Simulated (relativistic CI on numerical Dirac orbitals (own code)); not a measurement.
## Db⁹⁶⁺: sensitivity of the levels to the model

Base calculation: Dirac-Coulomb-Breit CI, separate exchange-only KLI orbitals for each configuration, model QED (radiative potential, 1s self-energy scaled to tabulated hydrogen-like ionisation energies), unscaled Slater integrals.

Configurations in the expansion (outside the closed core 1s2): 2s²2p⁵, 2s2p⁶, 2s²2p⁴3s, 2s²2p⁴3p, 2s²2p⁴3d, 2p⁶3s, 2p⁶3p, 2s2p⁵3s, 2p⁶3d, 2s2p⁵3p, 2s²2p⁴4s, 2s2p⁵3d, 2s²2p⁴4p, 2s²2p⁴4d, 2s²2p⁴4f, 2s²2p³3s², 2s²2p³3s3p, 2s²2p⁴5s, 2s²2p³3s3d, 2s²2p⁴5p, 2s²2p³3p², 2s²2p⁴5d, 2s²2p⁴5f, 2s²2p⁴5g, 2s²2p³3p3d, 2s2p⁴3s², 2s²2p³3d², 2s2p⁵4s, 2s2p⁵4p, 2s2p⁵4d, 2s2p⁴3s3p, 2s2p⁵4f, 2s2p⁴3s3d, 2s2p⁴3p², 2s2p⁴3p3d, 2s2p⁵5s. Levels of other configurations are missing.

Variants: (1) valence Slater integrals scaled by 0.9. Shifts of the energy above 2s²2p⁵ ²P°3/2, in eV, for the lowest level and the first level of each name with at least 55 % of one term (blank where a level changes its place among those of its configuration and J or its character, or is not in the variant):

```csv
Level,Base,Δ(1)
2s²2p⁵ ²P°3/2,0.0,0.0
2s²2p⁵ ²P°1/2,7721.1,+0.5
2s2p⁶ ²S1/2,8570.7,+0.3
2s²2p⁴3s ⁴P5/2,16601.3,+1.7
2s²2p⁴3s ²P3/2,16620.4,-0.1
2s²2p⁴3s ²S1/2,16715.4,-6.8
2s²2p⁴3p ²P°1/2,16951.9,-4.8
2s²2p⁴3p ⁴D°7/2,19057.4,+1.7
2s²2p⁴3d ²D3/2,19394.8,-6.8
2s²2p⁴3d ⁴F9/2,19723.7,+2.2
2s²2p⁴3d ²P1/2,19748.3,+0.5
2s²2p⁴3s ⁴P3/2,24365.7,+3.7
2s²2p⁴3s ²D5/2,24379.3,-0.3
2s²2p⁴3s ²P1/2,24381.5,+2.0
2s²2p⁴3s ²D3/2,24393.0,-1.2
2s²2p⁴4s ⁴P5/2,24784.4,+1.1
2s²2p⁴4s ²P3/2,24790.6,+0.6
2s²2p⁴4s ²S1/2,24894.7,-7.1
2s²2p⁴4p ²P°1/2,24990.1,-6.5
2s2p⁵3s ⁴P°5/2,25091.0,+7.1
2s2p⁵3s ²P°3/2,25142.9,+2.3
2s2p⁵3s ²P°1/2,25253.0,-7.5
```

At this charge energies of transitions that change n are usually good to better than 1 %, and those within a shell (Δn = 0) to a few per cent.

Ionisation energy from the two ground configurations alone: base 34260.4 eV. The NIST ASD value (theoretical) is 34300 eV.

LS names give the leading component of a level, which can be under half, so a name can repeat, a term be missing and a line seem to break the LS rules.

Time and hardware: of two timed runs behind this, the shorter took 2 s of wall time and the longer 2.1 s, on one thread (processor not recorded).
